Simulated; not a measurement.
The gradient vanishes at this geometry of CH5 (charge -1), reached from a start meant as [CH5]−, here in pieces CH3 + H2.

```xyz
6

C      1.0641     0.0000     0.3341
H      2.1253     0.0000    -0.0226
H      0.6005     0.8824    -0.1757
H     -2.1954     0.3761     0.0200
H     -2.1952    -0.3761     0.0200
H      0.6005    -0.8824    -0.1757
```
Charge -1, spin multiplicity 1.

### Question
Is this stationary point a minimum or a saddle point for PBE/def2-TZVPD, restricted? Give the evidence from the Hessian.

### Answer
Saddle of order 2, 406i, 279i cm⁻¹. Modes (cm⁻¹): 406i, 279i, 118, 129, 148, 965 (the lowest ones). The lowest imaginary mode moves mainly H4, H5. Stepping along it and relaxing lowers the energy by 19.6 kcal/mol: it ends as a complex of CH4 + H (closest contact H4···H5 1.9 Å, total charge -1), and the point group is then C3v (minimum). Which piece holds the charge is not read from the run.
